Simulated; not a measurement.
Consider the isomerisation: `OC[Si]1(Cl)CS1` → `C[Si](S)(Cl)C=O`.

Computed with an electronic-structure code on PBE0-D4/def2-TZVP structures; ΔE is electronic, products minus reactants. CBS: MP2 limit from def2 TZ/QZ plus the TZ coupled-cluster correction, frozen cores. DFT in def2-TZVPP. B3LYP here is the variant with VWN-RPA as its local correlation; programs differ in this. Each species was taken in one conformer, which may not be the lowest.

Problem. Is it downhill or uphill in electronic energy at CCSD(T)/CBS, and by how much? (Best estimate.)

Solution. Computed: Downhill: ΔE = -0.67 eV.

Problem. What do these levels give: r2SCAN-D4, B3LYP-D4, ωB97M-V, B2PLYP, PBE0, B3LYP, HF/def2-TZVPP, CCSD(T)/def2-TZVPP, HF/def2-QZVPP, MP2/def2-QZVPP, SCS-MP2/def2-QZVPP, HF/CBS(def2)? (Best estimate.)

Solution. The program gave: r2SCAN-D4 -0.62, B3LYP-D4 -0.79, ωB97M-V -0.67, B2PLYP -0.75, PBE0 -0.54, B3LYP -0.79, HF/def2-TZVPP -1.02, CCSD(T)/def2-TZVPP -0.71, HF/def2-QZVPP -1.02, MP2/def2-QZVPP -0.59, SCS-MP2/def2-QZVPP -0.71, HF/CBS(def2) -1.02 eV.

Largest T1 diagnostic among the species: 0.013.

From PBE to PBE0 (25 % exact exchange), in def2-TZVPP and without D4, ΔE moves by +0.04 eV. In def2-TZVPP, CCSD(T) changes the Hartree–Fock value by +0.31 eV (the triples alone add +0.03 eV) and MP2 changes it by +0.41 eV.

Wall-clock times of runs on species here (11 atoms): PBE0-D4/def2-TZVPP single point (2 runs), 4.8 to 31 s each; CCSD(T)/def2-TZVPP single point (2 runs), 3.4 to 9.1 min each. They ran on 4 threads of Intel Xeon Platinum 8259CL or Intel Xeon at 2.5 GHz. The hosts were shared, so the times are rough. The program was a development build.
